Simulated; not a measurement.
Task: Valence configurations of Rf III (all share [Rn]). Calculated with a radial shooting solver on a logarithmic mesh with Libxc functionals: scalar-relativistic Kohn-Sham, BLYP, spin-polarised, spherical densities, point nucleus; open shells are filled with parallel spins first (spin-orbit coupling, left out, can overturn this in heavy ions). Order these by energy: 5f14 7p2; 5f14 6d0.5 7s0.5 7p1; 5f14 7s2; 5f14 7s1.5 7p0.5; 5f14 6d1.5 7s0.5; 5f14 7s1 7p1; 5f13 7s2 7p1; 5f14 6d2; 5f13 7p3; 5f14 6d1 7s1.

Result: From the lowest, in eV above it: 5f14 7s2 0.000; 5f14 6d1 7s1 1.851; 5f14 6d1.5 7s0.5 3.173; 5f14 7s1.5 7p0.5 3.721; 5f14 6d2 4.546; 5f14 7s1 7p1 7.272; 5f14 6d0.5 7s0.5 7p1 8.345; 5f14 7p2 15.277; 5f13 7s2 7p1 26.813; 5f13 7p3 43.582. NIST lists [Rn] 5f14 7s2 as the ground configuration; this level of theory agrees among the configurations tried. The energies are those of spherical high-spin densities, not of single terms.

Cost: 10 timed runs behind this needed 0.49 to 0.56 s of wall time each (median 0.54 s), on one thread of Arm Neoverse N1. The hosts were shared, so the times are rough.
